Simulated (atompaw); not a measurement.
**Logarithmic derivatives: selenium (Se), PAW (atompaw)**

atompaw 4.2.0.5 input, output lines left out:

```
Se 34
GGA-PBESOL scalarrelativistic loggrid 1500 logderivrange -6 5 276
4 4 3 0 0 0
4 0 1.5
4 1 4.5
0 0 0
c
c
c
v
c
c
v
v
2
1.80 1.50 1.40 1.75
y
-0.65
n
y
-0.15
n
y
-2.6
n
custom rrkj vanderbiltortho besselshape
bessel
1.80
1.80
1.35
1.80
1.10
1.10
```

The phase is arctan(r·u′/u) with u = r·R(r), unwrapped; energies in Ry, scanned from -6 to 5 Ry. A pole is an energy at which the radial function vanishes at the test radius. The pseudo phase is shifted by a multiple of π to meet the all-electron one at the reference energy, and phase errors are pseudo minus all-electron; the curves can meet again beyond the range given. Levels narrower than the energy grid can be missing from the lists of poles.

Problem. For each channel, where are the poles, and over which energies does the pseudopotential scatter like the atom?

Solution.

| channel | radius (bohr) | reference energy (Ry) | poles, all-electron | poles, pseudo | unbroken range about the reference energy with phases within 0.05 rad | phase error 1 Ry above the reference energy (rad) |
| --- | --- | --- | --- | --- | --- | --- |
| s | 1.81 | -1.30 | 2.01 | 2.00 | the whole range | -0.000 |
| p | 1.81 | -0.50 | 3.80 | 3.78 | the whole range | -0.000 |
| d | 1.81 | -3.96 | -3.88 | -3.88 | the whole range | +0.000 |

Phases in the p channel:

| E (Ry) | all-electron | pseudo |
| --- | --- | --- |
| -6.00 | 1.310 | 1.310 |
| -5.76 | 1.303 | 1.302 |
| -5.52 | 1.295 | 1.295 |
| -5.28 | 1.287 | 1.286 |
| -5.04 | 1.277 | 1.277 |
| -4.80 | 1.267 | 1.267 |
| -4.56 | 1.256 | 1.255 |
| -4.32 | 1.243 | 1.243 |
| -4.08 | 1.229 | 1.229 |
| -3.84 | 1.214 | 1.213 |
| -3.60 | 1.196 | 1.196 |
| -3.36 | 1.175 | 1.175 |
| -3.12 | 1.152 | 1.152 |
| -2.88 | 1.124 | 1.124 |
| -2.64 | 1.092 | 1.092 |
| -2.40 | 1.052 | 1.052 |
| -2.16 | 1.005 | 1.005 |
| -1.92 | 0.945 | 0.945 |
| -1.68 | 0.869 | 0.869 |
| -1.44 | 0.770 | 0.770 |
| -1.20 | 0.639 | 0.638 |
| -0.96 | 0.463 | 0.463 |
| -0.72 | 0.233 | 0.233 |
| -0.48 | -0.046 | -0.046 |
| -0.24 | -0.341 | -0.341 |
| 0.00 | -0.606 | -0.606 |
| 0.24 | -0.818 | -0.818 |
| 0.48 | -0.978 | -0.978 |
| 0.72 | -1.098 | -1.098 |
| 0.96 | -1.190 | -1.190 |
| 1.20 | -1.260 | -1.260 |
| 1.44 | -1.317 | -1.317 |
| 1.68 | -1.362 | -1.363 |
| 1.92 | -1.400 | -1.401 |
| 2.16 | -1.433 | -1.433 |
| 2.40 | -1.460 | -1.460 |
| 2.64 | -1.484 | -1.485 |
| 2.88 | -1.506 | -1.506 |
| 3.12 | -1.525 | -1.526 |
| 3.36 | -1.542 | -1.543 |
| 3.60 | -1.558 | -1.560 |
| 3.84 | -1.573 | -1.575 |
| 4.08 | -1.587 | -1.589 |
| 4.32 | -1.600 | -1.603 |
| 4.56 | -1.613 | -1.616 |
| 4.80 | -1.625 | -1.629 |

Run time: the atompaw run behind this needed 11 s on one thread (processor not recorded).
